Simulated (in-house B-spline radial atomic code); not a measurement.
A calculation on Ra⁺: its settings, and results tabulated from the run. Level of theory: scalar-relativistic (X2C) LDA PW92, spin-polarised, spherical fractional occupations, Fermi nucleus of rms radius 5.7211 fm; calculated with an all-electron radial atomic-structure program (B-spline basis).

Command:
```bash
python run_scf.py task.json out
```
Settings (nuclear radius in fm, mass in u):
```
Z                88
configuration    [Rn] 7s1
hamiltonian      x2c
method           lda,pw
spin_polarised   True
nucleus          fermi
rms_radius       5.7211
atomic_mass      226.02541
speed_of_light   137.035999084
```

Output (hartree, bohr):
```
 radial grid: 80 intervals, B-splines of order 8, outer radius 60 bohr

 iter        energy (Eh)    residual
    1      -24964.819910    1.20e+00
    2      -24966.560625    1.16e-01
    3      -24966.916891    3.76e-02
    4      -24966.945078    1.61e-02
    5      -24966.947139    3.38e-03
    6      -24966.947581    1.20e-03
    7      -24966.947617    1.06e-04
    8      -24966.947618    3.18e-05
    9      -24966.947618    3.80e-06
   10      -24966.947618    2.56e-07

 total energy                    -24966.94762
 kinetic                           29903.8642
 electron-nucleus                 -63875.6109
 Hartree                            9437.9023
 exchange-correlation               -433.1032

 orbital      occ     eigenvalue          <r>       <r^2>       <1/r>       r_max
 1s up      1.000     -3807.7123    0.0136635 0.000267682     129.316    0.007739
 1s down    1.000     -3807.7119    0.0136635 0.000267682     129.316    0.007739
 2s up      1.000      -699.8159    0.0602751  0.00437507     30.7529     0.05149
 2s down    1.000      -699.8158    0.0602751  0.00437507     30.7529     0.05149
 2p up      3.000      -594.2557    0.0556312  0.00380761     23.3388     0.04284
 2p down    3.000      -594.2555    0.0556312  0.00380761     23.3388     0.04284
 3s up      1.000      -173.7805     0.157346   0.0284838     10.9192      0.1462
 3s down    1.000      -173.7804     0.157346   0.0284838     10.9192      0.1462
 3p up      3.000      -143.9499     0.160076   0.0298435     8.98376      0.1471
 3p down    3.000      -143.9498     0.160076   0.0298435     8.98376      0.1471
 3d up      5.000      -114.3848     0.146241   0.0250181       8.193      0.1203
 3d down    5.000      -114.3847     0.146241   0.0250181       8.193      0.1203
 4s up      1.000       -42.7601     0.344152    0.133865     4.58248      0.3268
 4s down    1.000       -42.7599     0.344152    0.133864     4.58249      0.3268
 4p up      3.000       -32.9252     0.367647    0.153706     3.88361      0.3458
 4p down    3.000       -32.9249     0.367646    0.153705     3.88362      0.3458
 4d up      5.000       -21.8961      0.38461    0.170501     3.45233      0.3509
 4d down    5.000       -21.8958     0.384609      0.1705     3.45235      0.3509
 5s up      1.000        -9.0727     0.732384     0.60013     1.96551      0.6897
 5s down    1.000        -9.0722     0.732367    0.600099     1.96555      0.6897
 5p up      3.000        -6.1037     0.823378     0.76191     1.65501      0.7635
 5p down    3.000        -6.1031     0.823337    0.761831      1.6551      0.7635
 4f up      7.000       -10.2107     0.388058    0.177565     3.08486      0.3078
 4f down    7.000       -10.2105     0.388055    0.177562     3.08488      0.3078
 5d up      5.000        -2.7459     0.997494     1.13415     1.32403      0.8831
 5d down    5.000        -2.7449     0.997396     1.13391     1.32418       0.883
 6s up      1.000        -1.4939      1.67472     3.13872    0.793449       1.518
 6s down    1.000        -1.4919      1.67277     3.12988     0.79414       1.518
 6p up      3.000        -0.8267      2.08321     4.89703    0.618661       1.826
 6p down    3.000        -0.8222      2.07149     4.83536    0.621759       1.823
 7s up      1.000        -0.2997      4.24594     20.0998    0.296128       3.816
```

Run time, properties included: 0.39 s on 1 thread of Arm Neoverse V2, on a shared host.

One-electron X2C: radii and densities carry no picture-change correction, so inner-shell <1/r> comes out high (for 1s by about 2 % at Z = 33, 5 % at 54, 10 % at 75, 30 % at 118) and <r> low.
